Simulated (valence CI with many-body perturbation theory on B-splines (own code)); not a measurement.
**No³⁰⁺: magnetic and hyperfine properties of the levels**

Calculated by configuration interaction combined with many-body perturbation theory (CI+MBPT): four valence electrons over a frozen Dirac-Fock core [Xe] 4f14, a basis of 9 s, 9 p, 10 d, 8 f, 5 g, 3 h, 1 i functions for each j, with the one-electron correlation potential Σ1, the two-electron term Σ2, the three-electron term Σ3, Breit, model QED; selected CI, second order for the rest (own B-spline code, finite nucleus).

No measured spectrum was set against this ion. As an estimate, large intervals hold to a few tenths of a per cent, small ones and those within an open d or f shell to about a per cent. Only levels of the ground parity were solved; by the run's estimate the other parity begins above the list, which can be wrong where configurations are misplaced.

A/g_I is the dipole constant over the nuclear g factor μ/I (μ in nuclear magnetons, uniformly magnetised nucleus), B/Q the quadrupole constant per barn. Both hold the static response of the core; the bare values leave it out. Large factors of s and p1/2 electrons are usually good to 5 to 10 %; those of open d and f shells near neutrality can be off by tens of per cent, and small factors of p3/2, d and f electrons come from cancelling terms and can be off by a factor of two or in sign, in half-filled shells by more. B is blank for J = 1/2, where it vanishes, and for nearly pure S terms. Energies count from the lowest level. Levels with J = 0 are left out.

Levels are named by their leading jj configuration (3d3/2^4 stands for four electrons in 3d with j = 3/2), which in mixed levels can hold well under half, so a name can repeat and another be missing. Letters in brackets count levels of one name in rising energy.

| Level | E (eV) | g | A/g_I (MHz) | A/g_I bare | B/Q (MHz/b) | B/Q bare |
| --- | --- | --- | --- | --- | --- | --- |
| (5d3/2^3 5d5/2) J=1 | 19.123 | 1.498 | -5720 | -2370 | 4110 | 3630 |
| (5d3/2^3 5d5/2) J=4 | 22.664 | 1.064 | 12400 | 13400 | -652 | -1270 |
| (5d3/2^3 5d5/2) J=2 | 23.232 | 1.198 | 7080 | 8900 | 15900 | 14500 |
| (5d3/2^3 5d5/2) J=3 | 24.089 | 1.113 | 10700 | 12000 | 12300 | 11000 |
| (5d3/2^2 5d5/2^2) J=2 [a] | 40.742 | 1.310 | 467 | 2460 | 8460 | 7790 |
| (5d3/2^2 5d5/2^2) J=4 [a] | 41.727 | 1.146 | 9070 | 10600 | -7360 | -7140 |
| (5d3/2^2 5d5/2^2) J=3 [a] | 41.993 | 1.190 | 6600 | 8190 | 2300 | 2050 |
| (5d3/2^2 5d5/2^2) J=5 | 43.312 | 1.087 | 11000 | 12000 | 12000 | 10700 |
| (5d3/2^2 5d5/2^2) J=1 | 44.342 | 1.061 | 13400 | 14600 | 2450 | 2130 |
| (5d3/2^2 5d5/2^2) J=6 | 44.362 | 1.073 | 11800 | 12900 | 15200 | 13600 |
| (5d3/2^2 5d5/2^2) J=3 [b] | 45.237 | 1.062 | 12900 | 14000 | 2790 | 2520 |
| (5d3/2^2 5d5/2^2) J=4 [b] | 45.645 | 1.036 | 13100 | 13800 | -2740 | -2260 |
| (5d3/2^2 5d5/2^2) J=2 [b] | 45.889 | 1.076 | 11600 | 12700 | 7340 | 6670 |
| (5d3/2^2 5d5/2^2) J=2 [c] | 49.253 | 0.977 | 16400 | 17000 | -2920 | -2820 |
| (5d3/2^2 5d5/2^2) J=4 [c] | 50.485 | 1.183 | 7530 | 9220 | 23600 | 21500 |
| (5d3/2^2 5d5/2^2) J=2 [d] | 53.729 | 1.105 | 11200 | 12500 | -9180 | -8190 |
| (5d3/2 5d5/2^3) J=4 [a] | 63.413 | 1.178 | 6920 | 8400 | -15200 | -14000 |
| (5d3/2 5d5/2^3) J=3 [a] | 63.639 | 1.218 | 4470 | 6010 | 2690 | 2720 |
| (5d3/2 5d5/2^3) J=1 [a] | 64.956 | 1.028 | 11100 | 11400 | 5140 | 4450 |
| (5d3/2 5d5/2^3) J=5 | 65.562 | 1.141 | 8930 | 10300 | -9610 | -8900 |
| (5d3/2 5d5/2^3) J=6 | 65.897 | 1.088 | 10800 | 11800 | 19500 | 18100 |
| (5d3/2 5d5/2^3) J=2 [a] | 67.472 | 1.063 | 12600 | 13600 | 10900 | 9580 |
| (5d3/2 5d5/2^3) J=3 [b] | 68.079 | 1.090 | 10900 | 11900 | 3820 | 3920 |
| (5d3/2 5d5/2^3) J=1 [b] | 71.646 | 1.404 | -972 | 2080 | -9740 | -8700 |
| (5d3/2 5d5/2^3) J=3 [c] | 71.822 | 1.061 | 12100 | 13000 | 18900 | 17000 |
| (5d3/2 5d5/2^3) J=4 [b] | 72.201 | 1.054 | 12300 | 13200 | 18900 | 17500 |
| (5d3/2 5d5/2^3) J=2 [b] | 72.927 | 1.123 | 9820 | 11100 | -25500 | -23100 |
| (5d5/2^4) J=4 | 87.822 | 1.171 | 6970 | 8370 | -16000 | -14300 |
| (5d5/2^4) J=2 | 90.199 | 1.129 | 7730 | 8680 | 11700 | 10400 |

The run behind this took 2.3 min of wall time on one thread of Arm Neoverse V2. The host was shared, so the time is rough.
